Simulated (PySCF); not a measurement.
**Structure elucidation problem**

The spectra below were simulated for a compound C5H9FO.

1H NMR (300 MHz, computed): δ 5.13 (m, 2H), 5.05 (m, 1H), 4.00 (s, 3H), 1.83 (d, 3H).

13C{1H} NMR (computed): δ 158.5 (C), 118.0 (CH), 84.7 (CH2), 57.2 (CH3), 13.2 (CH3).

Fast rotation and ring inversion assumed for equivalent nuclei, no relativistic terms, in vacuum, single conformer. Shieldings: GIAO PBE0/pcSseg-1; geometry from GFN2-xTB; PySCF.

References, each an isolated molecule treated in the same way: 1H (σ = 31.72 ppm) and 13C (σ = 186.93 ppm) against TMS.

Question: Choose the structure that fits.
A. CC/C(F)=C/OC
B. C/C=C(/CF)OC
C. C/C(=C\F)CCO
D. CC(C)(C)C(=O)F

Answer: B. 

- The formula gives 1 degree of unsaturation (no ring in the answer).
- 5 carbon signals for 5 carbons: no two carbons are equivalent.
- Carbon types of the structure: 1 × C, 1 × CH, 1 × CH2, 2 × CH3, which accounts for all hydrogens.
- δC 158.5: alkene carbon bearing oxygen; an sp2 carbon further deshielded by the attached heteroatom.
- δC 118.0: β carbon of an enol-ether or enamine type C=C.
- δC 84.7: allylic sp3 CH2 bonded to F; pulled downfield by the heteroatom.
- δH 5.13: hydrogen on an allylic sp3 CH2 bonded to F; its carbon carries F, an electronegative neighbour.
- δH 1.83: hydrogen on an allylic methyl carbon; allylic position.

The others: CC/C(F)=C/OC has carbons computed at 154.3, 132.1, 59.6, 29.7, 17.6; C/C(=C\F)CCO has carbons computed at 153.7, 123.0, 61.6, 39.2, 14.5, with a different DEPT pattern; CC(C)(C)C(=O)F would give 3 carbon signals, not 5.

Splittings by 19F in the carbon and heteronuclear signals aren't shown, as no couplings were computed. Shifts are as computed. Against solution values, carbons near 30 ppm lie about +3 ppm off and those near 130 ppm about +5 ppm (rms about the fit 2.1 ppm; single classes can miss by 10 ppm). Of 1328 compounds with measured shifts, 309 miss one by over three times the rms of a fit or turn the order of signals round; such compounds aren't used in these exercises. Signals without a measured value on file couldn't be tested in this way; 1H shifts scatter by 0.2 ppm about their fit, and single ones miss by 0.5 ppm. Multiplicities follow the n + 1 count of equivalent neighbours, as no J values were calculated; m marks all less simple cases, F and P coupling included.

Cost: 4 timed runs behind this (PBE0/pcSseg-1 NMR shielding; inputs of 16 atoms) needed 19 to 60 s of wall time each, on one thread of Arm Neoverse N1 or Arm Neoverse V1 (where recorded). Some hosts were shared with other jobs, which can slow a run.
